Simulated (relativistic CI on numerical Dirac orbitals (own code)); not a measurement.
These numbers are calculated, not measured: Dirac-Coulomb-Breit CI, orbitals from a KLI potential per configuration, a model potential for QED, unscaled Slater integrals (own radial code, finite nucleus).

The strongest absorption lines from the ground level of an ion, among the configurations computed and to levels below about 1920 eV (vacuum wavelength in nm, gf): 0.83424 (0.14), 1.0316 (0.68), 2.3488 (2), 4.0294 (1.5), 5.6983 (0.028).

Question: Which ion is it?
A. Pa LIV
B. Tl XLVI
C. Md LXVI
D. Pa LVI

Answer: D. Pa LVI has 36 electrons and the ground level 4s²4p⁶ ¹S0; the strongest line goes to 4s²4p⁵4d ¹P°1. The pattern of lines fixes the number of electrons, and along that sequence the line energies rise steadily with the charge (about as its square where n changes within one kind of shell, about linearly where n is kept but much faster in heavy ions where fine structure, which grows about as Z⁴, sets the gap, and irregularly where shells cross), which fixes Z. Configurations outside the model, such as inner-shell arrays, can give stronger lines. At this charge energies of transitions that change n are usually good to better than 1 %, and those within a shell (Δn = 0) to a few per cent.

LS names give the leading component of a level, which can be under half, so a name can repeat, a term be missing and a line seem to break the LS rules.

The run behind this took 1.4 s (wall time) on one thread of Arm Neoverse V1. The host was shared with other jobs.
